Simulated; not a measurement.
Values are calculated unless marked as measured or tabulated.
The neptunium ion Np0.2+, 92.8 electrons, occupied as [Rn] 5f4 6d0.8 7s2 (fractional occupations, a model configuration). Code: a radial shooting solver on a logarithmic mesh with Libxc functionals. Model: scalar-relativistic Kohn-Sham, PBE, spin-unpolarised, spherical densities, point nucleus.

Normalised radial functions P(r) = r R(r), r in bohr:

r,5p,6p
0.001404,0.0096,0.0038
0.001648,0.0124,0.0050
0.001934,0.0160,0.0064
0.002269,0.0205,0.0082
0.002663,0.0264,0.0105
0.003125,0.0338,0.0135
0.003668,0.0432,0.0173
0.004304,0.0551,0.0220
0.005051,0.0700,0.0280
0.005927,0.0884,0.0354
0.0069,0.1097,0.0439
0.008097,0.1367,0.0547
0.009502,0.1686,0.0674
0.01115,0.2056,0.0822
0.01309,0.2469,0.0987
0.01536,0.2910,0.1163
0.01802,0.3351,0.1340
0.02115,0.3748,0.1497
0.02482,0.4033,0.1610
0.02912,0.4122,0.1644
0.03418,0.3915,0.1560
0.04011,0.3313,0.1317
0.04707,0.2247,0.0887
0.05523,0.0714,0.0271
0.06481,-0.1178,-0.0487
0.07606,-0.3168,-0.1280
0.08926,-0.4840,-0.1941
0.1047,-0.5679,-0.2259
0.1229,-0.5207,-0.2044
0.1442,-0.3191,-0.1206
0.1693,0.0137,0.0149
0.1986,0.3977,0.1680
0.2331,0.7085,0.2860
0.2736,0.8160,0.3148
0.321,0.6404,0.2233
0.3767,0.1974,0.0251
0.4421,-0.3948,-0.2176
0.5188,-0.9569,-0.4120
0.6088,-1.3222,-0.4707
0.7145,-1.4047,-0.3498
0.8384,-1.2299,-0.0722
0.9839,-0.9085,0.2814
1.145,-0.5858,0.5937
1.344,-0.3141,0.8167
1.577,-0.1414,0.8913
1.851,-0.0525,0.8261
2.172,-0.0158,0.6674
2.549,-0.0037,0.4751
2.992,-0.0007,0.2990
3.511,-0.0001,0.1658
4.12,0.0000,0.0800
4.835,0.0000,0.0329
5.673,0.0000,0.0113
6.658,0.0000,0.0031
7.813,0.0000,0.0007
9.169,0.0000,0.0001
10.76,0.0000,0.0000
12.63,0.0000,0.0000

5p: eigenvalue -218.70 eV, 3 radial nodes at r = 0.0588, 0.168, 0.398 bohr, <r> = 0.735 bohr, 90 % of the charge inside 1.05 bohr. 6p: eigenvalue -25.332 eV, 4 radial nodes at r = 0.0586, 0.167, 0.383, 0.867 bohr, <r> = 1.78 bohr, 90 % of the charge inside 2.57 bohr.

Cost: the calculation behind this took 0.22 s on one thread (processor not recorded).
